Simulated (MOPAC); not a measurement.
MOPAC input (PM7):

```
PM7 FORCE THERMO(298,298) PRECISE LET CHARGE=1 GEO-OK AUX(PRECISION=9) THREADS=1
BaCl

Ba    0.00000000 1    0.00000000 1   -0.66263138 1
Cl   -0.00000000 1   -0.00000000 1    2.04976289 1
```

From the last part of the output:

```
    Cl    2   1.557615   1.557592

          HEAT OF FORMATION =     100.476160 KCALS/MOLE

          ZERO POINT ENERGY       0.438 KCAL/MOL

           NORMAL COORDINATE ANALYSIS (Total motion = 1 Angstrom)

   Root No.       1

                 1 Sig

                 306.3

           1   -0.2052
           2   -0.0000
           3    0.0000
           4    0.7948
           5    0.0000
           6   -0.0000

           MASS-WEIGHTED COORDINATE ANALYSIS (NORMAL COORDINATES)

   Root No.       1

                 1 Sig

                 306.3

           1   -0.4530
           2   -0.0000
           3    0.0000
           4    0.8915
           5    0.0000
           6   -0.0000

          DESCRIPTION OF VIBRATIONS

 VIBRATION          1    1Sig        ATOM PAIR     ENERGY CONTRIBUTION    RADIAL
 FREQUENCY           306.30         Ba1 -- Cl2        +100.0% (100.0%)    100.0%
 TRANSITION DIPOLE   1.7286
 TRAVEL (Ang.)       0.0884
 REDUCED MASS       28.1785
 EFFECTIVE MASS     50.9376
 FORCE CONSTANT      1.5576

      SYMMETRY NUMBER FOR POINT-GROUP C*v =  1

          SYSTEM IS A GROUND STATE

 BaCl

          MOLECULE IS LINEAR

          THERE ARE  1 GENUINE VIBRATIONS IN THIS SYSTEM
          THIS THERMODYNAMICS CALCULATION IS LIMITED TO
          MOLECULES WHICH HAVE NO INTERNAL ROTATIONS

                    CALCULATED THERMODYNAMIC PROPERTIES
                                          *
   TEMP. (K)   PARTITION FUNCTION   H.O.F.    ENTHALPY  HEAT CAPACITY ENTROPY
                                   KCAL/MOL   CAL/MOLE    CAL/K/MOL  CAL/K/MOL

 298.00  VIB.     0.1295D+01                   258.4957     1.6614     1.3814
         ROT.     0.2547D+04                   592.1869     1.9872    17.5723
         INT.     0.3299D+04                   850.6826     3.6487    18.9537
         TRA.     0.2196D+28                  1480.4672     4.9680    41.3459
         TOT.                      100.476    2331.1497     8.6167    60.2996

   *: NOTE: HEATS OF FORMATION ARE RELATIVE TO THE
            ELEMENTS IN THEIR STANDARD STATE AT 298K
              (=  Standard Enthalpy of Formation).

            Hvib:  Zero-point energy is not included.
                   frequencies of less than zero cm-1 are not included.
            Hrot = (3/2)RT
            Htra = (3/2)RT + pV = (5/2)RT

            Heat capacity is Cp, not Cv

          For more information, see: HTTP://OpenMOPAC.net/Manual/thermochemistry.html

           FORCE CONSTANT IN CARTESIAN COORDINATES (Millidynes/A)

    ATOM   CHEMICAL       X               Y               Z
   NUMBER   SYMBOL  FORCE CONSTANT  FORCE CONSTANT  FORCE CONSTANT

      1      Ba        1.557615        0.000237        0.000237
      2      Cl        1.557616        0.000237        0.000237

 **********************
 *                    *
 * JOB ENDED NORMALLY *
 *                    *
 **********************

 == MOPAC DONE ==
```

The dipole moment of an ion depends on the origin.
